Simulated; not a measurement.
`C[N]([AlH2])[AlH2]` and `CC[N](C)[AlH2]` differ in one atom or group.

PBE0-D4/def2-TZVP geometries, multiplicity 1. Each molecule was computed in one conformer, which needn't be the lowest.

| property | `C[N]([AlH2])[AlH2]` |
| --- | --- |
| HOMO energy (PBE/def2-TZVPP) / eV | -6.18 |
| ideal-gas entropy at 298 K and 1 bar (rigid rotor, harmonic PBE0-D4/def2-TZVP) / J/(mol·K) | 354 |
| LUMO energy (PBE/def2-TZVPP) / eV | -1.84 |
| HOMO–LUMO gap (PBE/def2-TZVPP) / eV | 4.34 |
| HOMO–LUMO gap (PBE0/def2-TZVPP) / eV | 6.29 |
| LUMO energy (B3LYP/def2-TZVPP) / eV | -1.27 |

(1) Give the same properties after the change, and the shifts. (Best estimate.)

## Answers

(1) Computed: 
```
                                                                                  property  `CC[N](C)[AlH2]`  shift
                                                         HOMO energy (PBE/def2-TZVPP) / eV             -5.29   0.89
ideal-gas entropy at 298 K and 1 bar (rigid rotor, harmonic PBE0-D4/def2-TZVP) / J/(mol·K)               347     -7
                                                         LUMO energy (PBE/def2-TZVPP) / eV             -1.47   0.37
                                                       HOMO–LUMO gap (PBE/def2-TZVPP) / eV              3.82  -0.52
                                                      HOMO–LUMO gap (PBE0/def2-TZVPP) / eV              5.74  -0.55
                                                       LUMO energy (B3LYP/def2-TZVPP) / eV             -0.93   0.34
```

With PBE0 the HOMO rises by 0.88 eV and the LUMO rises by 0.33 eV, so the gap narrows by about 0.55 eV. PBE moves the HOMO by 0.89 eV and ωB97M-V by 0.89 eV. The zero-point energy changes by 140.5 kJ/mol with +12 modes. Modes under 60 cm⁻¹, often nearly free rotors, make the harmonic entropy too high.

B3LYP here is the variant with VWN-RPA as its local correlation; programs differ in this.

Positive LUMOs are unbound, so they and the gaps depend on the basis.

Wall times of runs on species here (11 to 15 atoms): PBE0-D4/def2-TZVPP single point (2 runs), 2.8 to 4.8 s each; B97M-V/def2-TZVPP single point (2 runs), 7.5 to 16 s each; wB97M-V/def2-TZVPP single point (2 runs), 9.5 to 18 s each; PBE0-D4/def2-TZVP relaxation (2 runs), 28 to 32 s each; PBE0-D4/def2-TZVP vibrational analysis (2 runs), 3 to 3.5 min each. They ran on 2 to 4 threads of Arm Neoverse V1 (where recorded). Some hosts were shared, so the times are rough. The program was a development build.
